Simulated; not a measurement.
# Nudged elastic band run: Si20BH10Cl3

Input file:

```yaml
crystal:
  lattice:
    - [7.67918, 0.0, 0.0]
    - [0.0, 7.67918, 0.0]
    - [0.0, 0.0, 20.254362]
  atoms:
    - { symbol: H, position: [0.409392, 0.0, 0.0493721] }
    - { symbol: H, position: [0.090608, 0.0, 0.0493721] }
    - { symbol: H, position: [0.909392, 0.0, 0.0493721] }
    - { symbol: H, position: [0.590608, 0.0, 0.0493721] }
    - { symbol: H, position: [0.409392, 0.5, 0.0493721] }
    - { symbol: H, position: [0.090608, 0.5, 0.0493721] }
    - { symbol: H, position: [0.909392, 0.5, 0.0493721] }
    - { symbol: H, position: [0.590608, 0.5, 0.0493721] }
    - { symbol: Si, position: [0.25, 0.0, 0.0921036] }
    - { symbol: Si, position: [0.75, 0.0, 0.0921036] }
    - { symbol: Si, position: [0.25, 0.5, 0.0921036] }
    - { symbol: Si, position: [0.75, 0.5, 0.0921036] }
    - { symbol: Si, position: [0.24994013, 0.24998884, 0.15558012] }
    - { symbol: Si, position: [0.7496857, 0.24975259, 0.15553899] }
    - { symbol: Si, position: [0.24997842, 0.74987995, 0.1609626] }
    - { symbol: Si, position: [0.74993702, 0.75051978, 0.16108478] }
    - { symbol: Si, position: [-0.00035106, 0.25099865, 0.21992491] }
    - { symbol: Si, position: [0.49996167, 0.25080099, 0.22010367] }
    - { symbol: Si, position: [0.0001838, 0.75032312, 0.23000186] }
    - { symbol: Si, position: [0.49972455, 0.74989147, 0.22998205] }
    - { symbol: Si, position: [0.0023337, 0.01228989, 0.29200896] }
    - { symbol: Si, position: [0.49781485, 0.01160443, 0.29195551] }
    - { symbol: Si, position: [-0.00095672, 0.48894312, 0.2920047] }
    - { symbol: Si, position: [0.49953121, 0.48883081, 0.29228337] }
    - { symbol: Si, position: [0.250729, 0.09628729, 0.35335145] }
    - { symbol: Si, position: [0.75001167, 0.09496902, 0.34960983] }
    - { symbol: Si, position: [0.24890172, 0.40716042, 0.35066433] }
    - { symbol: Si, position: [0.74950639, 0.40860713, 0.35152091] }
    - { symbol: H, position: [0.24743121, 0.46859881, 0.42088496] }
    - { symbol: H, position: [0.75010526, 0.47062973, 0.42193038] }
    - { symbol: B, position: [0.2489481, 0.01272285, 0.44763633] }
    - { symbol: Cl, position: [0.29518447, -0.20447465, 0.46597735] }
    - { symbol: Cl, position: [0.2025514, 0.15454815, 0.51258513] }
    - { symbol: Cl, position: [-0.24930476, 0.00029327, 0.4462879] }
basis:
  ecutwfc: 420.0
kpoints:
  mp_grid: { grid: [2, 2, 1] }
hamiltonian:
  xc: pbesol
  pseudopotentials: { kind: paw, paw: { folder: soft_1 } }
scf:
  occupations: { method: fermi_dirac, width: 0.05 }
  lower_state_search: "off"
neb:
  images: 5
  f_tol: 0.05
  initial_path: idpp
  max_iterations: 22
  constraints: [{ sites: [0, 1, 2, 3, 4, 5, 6, 7, 8, 9, 10, 11] }]
  final_atoms:
    - { symbol: H, position: [0.409392, 0.0, 0.0493721] }
    - { symbol: H, position: [0.090608, 0.0, 0.0493721] }
    - { symbol: H, position: [0.909392, 0.0, 0.0493721] }
    - { symbol: H, position: [0.590608, 0.0, 0.0493721] }
    - { symbol: H, position: [0.409392, 0.5, 0.0493721] }
    - { symbol: H, position: [0.090608, 0.5, 0.0493721] }
    - { symbol: H, position: [0.909392, 0.5, 0.0493721] }
    - { symbol: H, position: [0.590608, 0.5, 0.0493721] }
    - { symbol: Si, position: [0.25, 0.0, 0.0921036] }
    - { symbol: Si, position: [0.75, 0.0, 0.0921036] }
    - { symbol: Si, position: [0.25, 0.5, 0.0921036] }
    - { symbol: Si, position: [0.75, 0.5, 0.0921036] }
    - { symbol: Si, position: [0.24968568, 0.24975259, 0.15553899] }
    - { symbol: Si, position: [0.74994011, 0.24998884, 0.15558012] }
    - { symbol: Si, position: [0.249937, 0.75051978, 0.16108478] }
    - { symbol: Si, position: [0.7499784, 0.74987995, 0.1609626] }
    - { symbol: Si, position: [-3.835e-05, 0.25080099, 0.22010367] }
    - { symbol: Si, position: [0.49964892, 0.25099865, 0.21992491] }
    - { symbol: Si, position: [-0.00027547, 0.74989147, 0.22998205] }
    - { symbol: Si, position: [0.50018378, 0.75032312, 0.23000186] }
    - { symbol: Si, position: [-0.00218517, 0.01160443, 0.29195551] }
    - { symbol: Si, position: [0.50233368, 0.01228989, 0.29200896] }
    - { symbol: Si, position: [-0.00046881, 0.48883081, 0.29228337] }
    - { symbol: Si, position: [0.49904326, 0.48894312, 0.2920047] }
    - { symbol: Si, position: [0.25001165, 0.09496902, 0.34960983] }
    - { symbol: Si, position: [0.75072898, 0.09628729, 0.35335145] }
    - { symbol: Si, position: [0.24950637, 0.40860713, 0.35152091] }
    - { symbol: Si, position: [0.7489017, 0.40716042, 0.35066433] }
    - { symbol: H, position: [0.25010524, 0.47062973, 0.42193038] }
    - { symbol: H, position: [0.74743119, 0.46859881, 0.42088496] }
    - { symbol: B, position: [0.74894808, 0.01272285, 0.44763633] }
    - { symbol: Cl, position: [0.79518445, -0.20447465, 0.46597735] }
    - { symbol: Cl, position: [0.70255138, 0.15454815, 0.51258513] }
    - { symbol: Cl, position: [0.25069522, 0.00029327, 0.4462879] }
  order_check: false
```

Command:

```bash
$ dft run input.yaml --threads 2 --pin off --max-ram 5120MiB --backend cpu --events-out ev --progress --plain --runs-dir out
```

Output, in part (warnings, iteration lines):

```
NEB end point (image 0): max|allowed force component| = 1.234e-2 eV/Å (the criterion of neb.relax_end_points is 1.000e-2)
NEB end point (image 6): max|allowed force component| = 1.233e-2 eV/Å (the criterion of neb.relax_end_points is 1.000e-2)
NEB iter   1: max|band force component| = 2.891e0 eV/Å  barrier→ = 4.6766 eV  barrier← = 4.6766 eV  Δτ_max = 0.2000 Å  (85 SCF iters)
NEB iter   2: max|band force component| = 2.635e0 eV/Å  barrier→ = 4.0562 eV  barrier← = 4.0562 eV  Δτ_max = 0.2000 Å  (51 SCF iters)
NEB iter   3: max|band force component| = 3.313e0 eV/Å  barrier→ = 3.4818 eV  barrier← = 3.4818 eV  Δτ_max = 0.1038 Å  (47 SCF iters)
NEB iter   4: max|band force component| = 1.518e0 eV/Å  barrier→ = 3.1502 eV  barrier← = 3.1502 eV  Δτ_max = 0.2000 Å  (43 SCF iters)
NEB iter   5: max|band force component| = 9.539e-1 eV/Å  barrier→ = 2.6949 eV  barrier← = 2.6949 eV  Δτ_max = 0.2000 Å  (43 SCF iters)
NEB iter   6: max|band force component| = 8.955e-1 eV/Å  barrier→ = 2.2947 eV  barrier← = 2.2947 eV  Δτ_max = 0.1023 Å  (45 SCF iters)
NEB iter   7: max|band force component| = 6.706e-1 eV/Å  barrier→ = 2.0567 eV  barrier← = 2.0567 eV  Δτ_max = 0.1015 Å  (42 SCF iters)
NEB iter   8: max|band force component| = 1.389e0 eV/Å  barrier→ = 1.8795 eV  barrier← = 1.8795 eV  CI = image 3  Δτ_max = 0.2000 Å  (39 SCF iters)
NEB iter   9: max|band force component| = 1.410e0 eV/Å  barrier→ = 1.9827 eV  barrier← = 1.9827 eV  CI = image 3  Δτ_max = 0.2000 Å  (40 SCF iters)
NEB iter  10: max|band force component| = 1.419e0 eV/Å  barrier→ = 1.9700 eV  barrier← = 1.9700 eV  CI = image 3  Δτ_max = 0.2000 Å  (37 SCF iters)
NEB iter  11: max|band force component| = 1.728e0 eV/Å  barrier→ = 2.0024 eV  barrier← = 2.0024 eV  CI = image 3  Δτ_max = 0.2000 Å  (42 SCF iters)
NEB iter  12: max|band force component| = 1.835e0 eV/Å  barrier→ = 2.0345 eV  barrier← = 2.0345 eV  CI = image 3  Δτ_max = 0.2000 Å  (41 SCF iters)
NEB iter  13: max|band force component| = 1.995e0 eV/Å  barrier→ = 2.2018 eV  barrier← = 2.2018 eV  CI = image 3  Δτ_max = 0.2000 Å  (39 SCF iters)
NEB iter  14: max|band force component| = 1.577e0 eV/Å  barrier→ = 2.2683 eV  barrier← = 2.2683 eV  CI = image 3  Δτ_max = 0.2000 Å  (38 SCF iters)
NEB iter  15: max|band force component| = 1.146e0 eV/Å  barrier→ = 2.1731 eV  barrier← = 2.1731 eV  CI = image 3  Δτ_max = 0.1264 Å  (37 SCF iters)
NEB iter  16: max|band force component| = 1.148e0 eV/Å  barrier→ = 1.9863 eV  barrier← = 1.9863 eV  CI = image 3  Δτ_max = 0.1995 Å  (35 SCF iters)
NEB iter  17: max|band force component| = 1.051e0 eV/Å  barrier→ = 1.7580 eV  barrier← = 1.7580 eV  CI = image 3  Δτ_max = 0.2000 Å  (39 SCF iters)
NEB iter  18: max|band force component| = 9.512e-1 eV/Å  barrier→ = 1.7822 eV  barrier← = 1.7822 eV  CI = image 3  Δτ_max = 0.2000 Å  (37 SCF iters)
NEB iter  19: max|band force component| = 1.251e0 eV/Å  barrier→ = 1.8722 eV  barrier← = 1.8722 eV  CI = image 3  Δτ_max = 0.2000 Å  (40 SCF iters)
NEB iter  20: max|band force component| = 1.319e0 eV/Å  barrier→ = 1.8936 eV  barrier← = 1.8936 eV  CI = image 3  Δτ_max = 0.2000 Å  (40 SCF iters)
NEB iter  21: max|band force component| = 7.922e-1 eV/Å  barrier→ = 1.7679 eV  barrier← = 1.7679 eV  CI = image 3  Δτ_max = 0.2000 Å  (37 SCF iters)
NEB iter  22: max|band force component| = 5.010e-1 eV/Å  barrier→ = 1.6503 eV  barrier← = 1.6503 eV  CI = image 3  Δτ_max = 0.1959 Å  (38 SCF iters)
Error: NEB band did not converge after 22 iterations: max|band force component| = 5.01e-1 eV/Å (threshold 5.0e-2); raise `neb.max_iterations` in a new run, which can start from the last band evaluated (`neb.initial_path`, with `crystal.atoms` and `neb.final_atoms` set to its first and last images), …
```

It did not converge within its limit. The band didn't meet its force threshold, so its energies are provisional: the largest band force was still 0.50 eV/Å, and over the last iterations the top moved between 1.65 and 1.89 eV. Neighbouring images lie up to 2.0 Å apart, so the band is torn or far too coarse. Limits of this set-up: coarse k mesh, thin slab, slab without dipole correction, no dispersion correction for a molecule that may bind weakly, PAW files made for another functional.

Final band (atoms are numbered from 1 in the order of the input):

```
image  path coordinate (Å)  energy (eV)  Si25–B31 (Å)  Si26–Cl34 (Å)  Si25–Cl34 (Å)
    0                 0.00         0.00          2.01           2.09           4.34
    1                 1.97         0.17          2.00           2.09           3.97
    2                 3.95         0.96          1.96           2.18           3.09
    3                 5.92         1.65          2.28           3.85           2.06
    4                 7.32         0.41          3.41           3.80           2.09
    5                 8.72         0.08          3.93           4.20           2.09
    6                10.13         0.00          4.36           4.34           2.09
```

Time of the run: 41 min on 2 threads of AMD EPYC 7R43 64-Core Processor (Zen 3) (shared host), peak memory 2.9 GiB.
